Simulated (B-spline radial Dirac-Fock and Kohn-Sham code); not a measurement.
These are calculated numbers from an atomic code on a B-spline grid; the model is ΔSCF Dirac-Fock with Breit, self-energy and vacuum polarisation, finite nucleus, configuration average. Electron correlation is not included.

Q: An atom or ion in its tabulated ground configuration has these computed binding energies (the last is its least bound level). Which is it?

```csv
level,binding energy (eV)
1s,130408.5
2p1/2,25824.9
3p3/2,6966.4
3d3/2,6361.0
3d5/2,6142.5
4s,3620.5
4f,2413.5
```

A: Cm⁴⁷⁺: Z = 96 with 49 electrons, [Kr] 4d10 4f3. The hydrogen-like estimate √(E/Ry) = 97.9 for the K level lies 1.9 above Z (screening lowers it, relativity raises it); the outermost level, at 2413.5 eV, fixes the charge.

Q: An atom or ion in its tabulated ground configuration has these computed binding energies (the last is its least bound level). Which is it?

```tsv
level	binding energy (eV)
1s	154297.0
2s	34207.9
2p1/2	33257.0
2p3/2	26815.5
3p3/2	10347.4
3d3/2	9741.1
4s	6109.1
```

A: No⁷²⁺: Z = 102 with 30 electrons, [Ar] 3d10 4s2. The hydrogen-like estimate √(E/Ry) = 106.5 for the K level lies 4.5 above Z (screening lowers it, relativity raises it); the outermost level, at 6109.1 eV, fixes the charge.

Q: Identify the element and charge state from the binding energies below (tabulated ground configuration; the least bound level is included).

```tsv
level	binding energy (eV)
1s	179059.7
2s	43480.8
2p1/2	42553.8
2p3/2	34080.0
3s	17355.8
3p	15493.7
```

A: Bh⁹³⁺: Z = 107 with 14 electrons, [Ne] 3s2 3p2. The hydrogen-like estimate √(E/Ry) = 114.7 for the K level lies 7.7 above Z (screening lowers it, relativity raises it); the outermost level, at 15493.7 eV, fixes the charge.

Q: Identify the element and charge state from the binding energies below (tabulated ground configuration; the least bound level is included).

```tsv
level	binding energy (eV)
3p1/2	3245.3
3d3/2	2417.0
3d5/2	2336.5
4s	942.2
4d3/2	544.1
4f7/2	278.5
5p	246.0
```

A: Pt¹¹⁺: Z = 78 with 67 electrons, [Kr] 4d10 4f14 5s2 5p5.
